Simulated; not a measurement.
A nudged elastic band was laid between two geometries of C$_{3}$H$_{3}$BClF (9 atoms, charge 0, multiplicity 1).

The calculation used RKS revPBE-D4/def2-SVP.

- movable images: 5
- climbing image: yes
- spring: 5.0 eV/Å²
- optimiser: quadratic models (default)
- start path: through a guess of the saddle point
- force threshold: 0.03 eV/Å
- iteration limit: 60
- end points: relaxed

Image 0:

```xyz
9
Properties=species:S:1:pos:R:3
C 2.103 -0.423 0.846
C 0.906 -0.376 0.588
C -0.497 -0.256 0.283
Cl -1.091 -1.609 -0.887
B -0.951 0.845 -0.775
F -2.155 1.409 -0.630
H 3.157 -0.477 1.079
H -1.145 -0.342 1.177
H -0.239 1.182 -1.697
```

Image 6:

```xyz
9
Properties=species:S:1:pos:R:3
C 2.092 -0.387 0.867
C 0.898 -0.366 0.595
C -0.504 -0.281 0.280
Cl -1.042 -1.588 -0.976
B -1.016 0.837 -0.732
F -0.147 1.418 -1.561
H 3.147 -0.405 1.107
H -1.157 -0.452 1.157
H -2.182 1.179 -0.756
```

(1) Which bonds break or form, and what moves?

(2) What energy profile does the band end with?

(3) What is the geometry of the highest image?

(4) What are the harmonic wavenumbers there?

Results:

(1) No bond is made or broken. The dihedral H8–C3–B5–H9 goes from 169 to -21°.

(2) The run converged. The highest image is number 3 of 0 to 6, 3.3 kcal/mol above the ends, which have the same energy within 2 meV. A vibrational analysis at the climbing image gives one clearly imaginary mode, 85i cm⁻¹: a first-order saddle point.

| image | path coordinate (Å) | energy (kcal/mol) | dihedral H8–C3–B5–H9 (°) |
| --- | --- | --- | --- |
| 0 | 0.00 | 0.0 | 169 |
| 1 | 0.86 | 1.3 | -171 |
| 2 | 1.72 | 2.2 | -142 |
| 3 | 2.58 | 3.3 | -106 |
| 4 | 3.25 | 2.9 | -78 |
| 5 | 3.92 | 1.5 | -50 |
| 6 | 4.58 | 0.0 | -21 |

(3) 
```xyz
9
Properties=species:S:1:pos:R:3
C 1.975 -0.264 0.970
C 0.825 -0.376 0.564
C -0.530 -0.455 0.046
Cl -0.779 -1.949 -0.992
B -0.944 0.859 -0.772
F -0.699 2.038 -0.205
H 2.988 -0.176 1.336
H -1.252 -0.557 0.890
H -1.496 0.834 -1.854
```

(4) 85i, 116, 182, 215, 349, 427, 454, 622, 672, 692, 799, 919, 1006, 1069, 1103, 1180, 1320, 2153, 2572, 2955, 3407 cm⁻¹.

The run took 77 s on 2 threads of Arm Neoverse V2, with other jobs on the host, peak memory 0.14 GiB.
